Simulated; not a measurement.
Species: the thorium ion Th19+. Configuration: [Xe] 4f14 5d3. Calculated with a radial shooting solver on a logarithmic mesh with Libxc functionals: non-relativistic Kohn-Sham, PBE, spin-polarised, spherical densities, point nucleus; open shells are filled with parallel spins first (spin-orbit coupling, left out, can overturn this in heavy ions); relativity is left out, which matters for an element this heavy.

X-ray form factor f0, the Fourier transform of the density (f0(0) = 71):

| sin(theta)/lambda (1/angstrom) | f0 (electrons) |
|---|---|
| 0.05 | 70.762 |
| 0.1 | 70.057 |
| 0.15 | 68.914 |
| 0.2 | 67.381 |
| 0.25 | 65.514 |
| 0.3 | 63.383 |
| 0.4 | 58.609 |
| 0.5 | 53.590 |
| 0.6 | 48.737 |
| 0.8 | 40.337 |
| 1 | 33.780 |
| 1.25 | 27.388 |
| 1.5 | 22.411 |
| 2 | 16.150 |

Run time: the run behind this took 0.2 s of wall time on one thread (processor not recorded).
